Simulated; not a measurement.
[closo-1-CB6 (H on C)]- (CH7B6⁻). The state is a singlet with charge -1. Geometry PBE-D4/def2-SVPD; atoms count from 1.

```csv
atom,x (Å),y (Å),z (Å)
B1,-1.1273,0.6916,-0.4698
B2,0.3002,1.3712,-0.0002
B3,0.4818,-1.2658,0.3674
B4,1.2947,0.1615,0.5171
B5,-0.4322,0.1273,1.1292
B6,-1.0152,-0.9381,-0.2426
C7,0.3527,-0.1044,-0.9214
H8,-2.0135,1.2592,-1.0739
H9,0.6343,2.5200,-0.2029
H10,0.7448,-0.2203,-1.9458
H11,0.9711,-2.3705,0.4791
H12,2.4787,0.2759,0.7568
H13,-0.8648,0.2552,2.2594
H14,-1.8052,-1.7629,-0.6523
```

Another isomer (singlet) lies 1.28 eV lower at PBE0-D4/def2-TZVPD; other spin states weren't run for this one.

**Question.** Estimate the Mulliken populations from the PBE0/def2-TZVPD orbitals of the program.

**Answer.** 
| atom | charge (e) |
| --- | --- |
| B1 | 0.02 |
| B2 | 0.02 |
| B3 | 0.02 |
| B4 | 0.02 |
| B5 | -0.61 |
| B6 | 0.02 |
| C7 | -0.38 |
| H8 | -0.05 |
| H9 | -0.05 |
| H10 | 0.20 |
| H11 | -0.05 |
| H12 | -0.05 |
| H13 | -0.04 |
| H14 | -0.05 |
Mulliken values and Mayer orders depend strongly on the basis. With diffuse functions, as here, like atoms can get unlike values, and bond orders can come out too low or too high.

**Question.** And the Mayer bond orders between bonded heavy atoms (over 0.3)?

**Answer.** B1–B2 0.64 (1.65 Å); B1–B5 0.92 (1.83 Å); B1–B6 0.64 (1.65 Å); B1–C7 0.68 (1.74 Å); B2–B4 0.64 (1.65 Å); B2–B5 0.92 (1.83 Å); B2–C7 0.68 (1.74 Å); B3–B4 0.64 (1.65 Å); B3–B5 0.92 (1.83 Å); B3–B6 0.64 (1.65 Å); B3–C7 0.68 (1.74 Å); B4–B5 0.92 (1.83 Å); B4–C7 0.68 (1.74 Å); B5–B6 0.92 (1.83 Å); B6–C7 0.68 (1.74 Å). Values over 0.3 also appear between atoms too far apart for a bond (B5–C7 0.44 at 2.21 Å); they arise where an orbital or an unpaired electron spreads over both atoms.
